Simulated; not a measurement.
trans-NiH2(CO)2 (C2H2NiO2), 7 atoms. Hardware: 2 threads of Intel Xeon Platinum 8375C on a shared host.

Correlated methods freeze 9 core orbitals; core or outer-core shells of Ni are correlated, in sets that lack core-valence functions.

**Question.** How many basis functions does each of these runs have, and roughly what does it cost? PBE with 35 % exact exchange/def2-TZVP, charge 0 singlet, energy, from earlier orbitals; B2PLYP/def2-TZVP, charge 0 triplet, energy, from earlier orbitals; CAM-B3LYP-D4/def2-TZVP, charge 0 triplet, energy, from earlier orbitals; PBE0-D4/def2-TZVP, charge 1 doublet at the geometry of the charge 0 singlet, energy, from earlier orbitals; PBE0-D4/def2-TZVPD, charge 0 singlet, energy, from earlier orbitals; r2SCAN-D4/def2-TZVPD, charge 0 singlet, energy, from earlier orbitals; RPA@PBE/def2-TZVP, charge 0 triplet, energy, from earlier orbitals; r2SCAN-D4/def2-TZVPD, charge -1 doublet at the geometry of the charge 0 singlet, energy, from earlier orbitals; ωB97X-V/def2-TZVP, charge 0 triplet, energy, from earlier orbitals; r2SCAN-D4/def2-TZVP, charge 0 singlet, energy and forces, from earlier orbitals; B2PLYP/def2-TZVP, charge 1 doublet at the geometry of the charge 0 singlet, energy, from earlier orbitals; PBE with 5 % exact exchange/def2-TZVP, charge 0 triplet, energy, from earlier orbitals.

**Answer.** Other jobs shared the machine, so times can vary by a factor of up to 3. A dash marks memory too small to be measured apart from the calling script's.

```
                                                                                                           run  functions  wall time  peak host memory (GiB)
                       PBE with 35 % exact exchange/def2-TZVP, charge 0 singlet, energy, from earlier orbitals        181      4.4 s                       –
                               r2SCAN-D4/def2-TZVP, charge 0 singlet, energy and forces, from earlier orbitals        181      7.5 s                       –
                                           PBE0-D4/def2-TZVPD, charge 0 singlet, energy, from earlier orbitals        220      8.1 s                    0.59
                                         r2SCAN-D4/def2-TZVPD, charge 0 singlet, energy, from earlier orbitals        220      8.5 s                       –
                        PBE with 5 % exact exchange/def2-TZVP, charge 0 triplet, energy, from earlier orbitals        181        9 s                    0.56
                                            RPA@PBE/def2-TZVP, charge 0 triplet, energy, from earlier orbitals        181       11 s                       –
                                       CAM-B3LYP-D4/def2-TZVP, charge 0 triplet, energy, from earlier orbitals        181       14 s                    0.65
r2SCAN-D4/def2-TZVPD, charge -1 doublet at the geometry of the charge 0 singlet, energy, from earlier orbitals        220       15 s                       –
     B2PLYP/def2-TZVP, charge 1 doublet at the geometry of the charge 0 singlet, energy, from earlier orbitals        181       15 s                    0.59
                                            ωB97X-V/def2-TZVP, charge 0 triplet, energy, from earlier orbitals        181       19 s                    0.76
                                             B2PLYP/def2-TZVP, charge 0 triplet, energy, from earlier orbitals        181       21 s                    0.55
    PBE0-D4/def2-TZVP, charge 1 doublet at the geometry of the charge 0 singlet, energy, from earlier orbitals        181       21 s                    0.84
```
